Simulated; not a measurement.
Reactions of CH8B2SSi, SMILES `BSCB[SiH3]`.

Isolated molecules relaxed with PBE0-D4/def2-TZVP; ΔE leaves out vibrations. CBS: MP2 limit from def2 TZ/QZ plus the TZ coupled-cluster correction, frozen cores. This one scheme is used for every species, atoms too. Functionals use def2-TZVPP. Open shells (•) are unrestricted, without spin–orbit coupling. Spin–orbit coupling would lower the free atoms: a little for B, C, S, Si. Elements past krypton have def2 core potentials. Bonds to In are less sure, by a few kJ/mol each and by 10 to 20 or more in all where they break to atoms, as the def2 sets lack core-valence functions. One conformer a species, not always the lowest.

```json
{"reaction": "`BSCB[SiH3]` + H₂O → `OB[SiH3]` + `BSC`", "CCSD(T)/CBS(def2) (kJ/mol)": "?"}
{"reaction": "`BSCB[SiH3]` + `BO` → `BOB[SiH3]` + `BSC`", "CCSD(T)/CBS(def2) (kJ/mol)": "-99"}
{"reaction": "`BSCB[SiH3]` → `BS[SiH2]BC`", "CCSD(T)/CBS(def2) (kJ/mol)": "-103"}
{"reaction": "`BSCB[SiH3]` + `[InH3]` → `[SiH3]B[CH2][InH2]` + `BS`", "CCSD(T)/CBS(def2) (kJ/mol)": "?"}
{"reaction": "`BSCB[SiH3]` + H₂ → `CB[SiH3]` + `BS`", "CCSD(T)/CBS(def2) (kJ/mol)": "-68"}
{"reaction": "`BSCB[SiH3]` → 2 B• + C• + 8 H• + S• + Si•", "CCSD(T)/CBS(def2) (kJ/mol)": "4365"}
{"reaction": "`BSCB[SiH3]` + `OCO` → `OCOB[SiH3]` + `BSC`", "CCSD(T)/CBS(def2) (kJ/mol)": "-131"}
{"reaction": "`BSCB[SiH3]` + `C[SiH2]O` → `C[SiH2]OB[SiH3]` + `BSC`", "CCSD(T)/CBS(def2) (kJ/mol)": "-133"}
{"reaction": "`BSCB[SiH3]` + CH₃OH → `COB[SiH3]` + `BSC`", "CCSD(T)/CBS(def2) (kJ/mol)": "-145"}
{"reaction": "`BSCB[SiH3]` + H–F → `FB[SiH3]` + `BSC`", "CCSD(T)/CBS(def2) (kJ/mol)": "?"}
```

(1) Fill in the missing values. (Best estimate.)

Largest T1 diagnostic: 0.015, for `BS`.

## Answers

(1) Computed: `BSCB[SiH3]` + H₂O → `OB[SiH3]` + `BSC`: -131.5 kJ/mol; `BSCB[SiH3]` + `[InH3]` → `[SiH3]B[CH2][InH2]` + `BS`: -109.3 kJ/mol; `BSCB[SiH3]` + H–F → `FB[SiH3]` + `BSC`: -127.4 kJ/mol.

Wall times of runs on species here (2 to 14 atoms): PBE0-D4/def2-TZVPP single point (20 runs), 0.05 to 6.5 s each; PBE0-D4/def2-TZVP relaxation (20 runs), 0.15 s to 2 min each; CCSD(T)/def2-TZVPP single point (20 runs), 0.1 s to 10 min each; PBE0-D4/def2-TZVP vibrational analysis (17 runs), 0.15 s to 4.7 min each. They ran on 2 to 4 threads of various AMD EPYC, Arm Neoverse and Intel Xeon processors (where recorded). Some hosts were shared with other jobs. The program was a development build.
